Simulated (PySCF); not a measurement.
Compound: C2H10GeN2Si.
Cartesian coordinates in Å at the PBE0-D3(BJ)/def2-SVP level; atoms count from 1:
```xyz
16
C2H10GeN2Si angstrom
C      3.2932    0.3810    0.3917
N      2.4978    1.5286    0.7117
C      1.2576    1.4066    0.9278
Ge     0.1289   -0.2235    0.8933
N     -1.5776    0.3475    1.2839
Si    -2.5836    1.3607    0.3005
H      4.0972    0.2782    1.1385
H      2.7374   -0.5784    0.3445
H      3.7916    0.5418   -0.5780
H      0.6985    2.3272    1.1784
H      0.1715   -0.9135   -0.4880
H      0.5104   -1.2362    1.9907
H     -1.9988   -0.1038    2.0897
H     -3.2762    2.4043    1.1201
H     -1.6802    2.0186   -0.6931
H     -3.6470    0.6221   -0.4566
```

Computed with PySCF at PBE0/pcSseg-1, non-relativistic, on one gas-phase PBE0-D3(BJ)/def2-SVP geometry that isn't relaxed in the solvent. The solvent is an IEF-PCM continuum (Bondi radii, 1.10 Å for H, scaled by 1.2). Only the electrostatic response of the medium enters. Spin–orbit coupling is left out although an atom past zinc is present.

| run | E − E(gas) (kcal/mol) | HOMO (eV) | HOMO–LUMO gap (eV) | dipole (D) |
| --- | --- | --- | --- | --- |
| gas | 0.00 | -6.67 | 5.89 | 1.93 |
| P | -3.79 | -6.68 | 5.93 | 2.46 |
| Q | -4.65 | -6.69 | 5.94 | 2.60 |

**Question.** The runs were made in dimethylsulfoxide and tetrahydrofuran. Which run belongs to which solvent?

**Answer.** P = tetrahydrofuran, Q = dimethylsulfoxide. The dielectric constants are 7.426 (tetrahydrofuran), 46.83 (dimethylsulfoxide), and the energy falls further as ε rises. In this model the ground state sees the solvent through ε alone.

**Question.** How constant is the ratio of the lowering to (ε − 1)/(2ε + 1)?

**Answer.** 
| solvent | (ε − 1)/(2ε + 1) | E − E(gas) (kcal/mol) | ratio (kcal/mol) | polarisation term (kcal/mol) |
| --- | --- | --- | --- | --- |
| tetrahydrofuran | 0.405 | -3.79 | -9.4 | -4.24 |
| dimethylsulfoxide | 0.484 | -4.65 | -9.6 | -5.33 |

The ratio changes by +2.6 % in size from tetrahydrofuran to dimethylsulfoxide. The polarisation term is half the interaction of the solute with the induced surface charges.

Time and hardware: 3 timed runs behind this (PBE0/pcSseg-1 NMR shielding; inputs of 16 atoms) took 69 to 87 s of wall time each, on one thread of Intel Xeon at 2.5 GHz. The hosts were shared with other jobs, which can slow a run.
